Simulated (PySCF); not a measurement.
`O=[N+]([O-])c1ccc(Br)cc1`, C6H4BrNO2: coupling constants with relativity

Geometry (Å), atoms numbered from 1 in this order:
```xyz
14

O    -3.007    0.904   -0.284
N    -2.424   -0.144   -0.446
O    -2.941   -1.190   -0.772
C    -0.972   -0.150   -0.227
C    -0.342    1.030    0.157
C     1.032    1.021    0.363
C     1.748   -0.165    0.179
Br    3.606   -0.179    0.459
C     1.106   -1.343   -0.208
C    -0.269   -1.335   -0.413
H    -0.937    1.934    0.289
H     1.552    1.931    0.665
H     1.681   -2.260   -0.348
H    -0.810   -2.232   -0.715
```

Calculated values (PySCF 2.14.0): indirect couplings, PBE0/pcJ-1 (dyall-v2z on Br), isolated molecule, Gaussian nuclear model, PBE0-D3(BJ)/def2-SVP geometry.

Non-relativistic values:
```json
{"coupling": "1J(79Br,13C)", "atoms": "Br8 – C7", "J (Hz)": "-172.5"}
{"coupling": "2J(79Br,13C)", "atoms": "Br8 – C6/C9", "J (Hz)": "6.1"}
{"coupling": "3J(79Br,13C)", "atoms": "Br8 – C5/C10", "J (Hz)": "2.8"}
{"coupling": "3J(79Br,1H)", "atoms": "Br8 – H12/H13", "J (Hz)": "3.3"}
{"coupling": "4J(79Br,13C)", "atoms": "Br8 – C4", "J (Hz)": "1.4"}
{"coupling": "4J(79Br,1H)", "atoms": "Br8 – H11/H14", "J (Hz)": "1.2"}
{"coupling": "6J(79Br,17O)", "atoms": "Br8 – O1/O3", "J (Hz)": "-0.9"}
```

Task: What do two-component X2C with spin–orbit coupling give?

Result: 
| coupling | atoms | with spin–orbit (Hz) |
| --- | --- | --- |
| 1J(79Br,13C) | Br8 – C7 | -185.6 |
| 2J(79Br,13C) | Br8 – C6/C9 | 4.6 |
| 3J(79Br,13C) | Br8 – C5/C10 | 2.4 |
| 3J(79Br,1H) | Br8 – H12/H13 | 3.4 |
| 4J(79Br,13C) | Br8 – C4 | 1.6 |
| 4J(79Br,1H) | Br8 – H11/H14 | 1.2 |
| 6J(79Br,17O) | Br8 – O1/O3 | -0.9 |

The largest listed coupling, 1J(79Br,13C), ends at 1.08 times its non-relativistic value. Equivalent partners are averaged, as under fast rotation. Couplings to strongly quadrupolar nuclei (79Br) are seldom resolved in solution.

Timing: of two timed runs behind this (inputs of 14 atoms), the shorter needed 4.4 min of wall time and the longer 6.8 min, on one thread of Arm Neoverse V2. The hosts were shared with other jobs, which can slow a run.
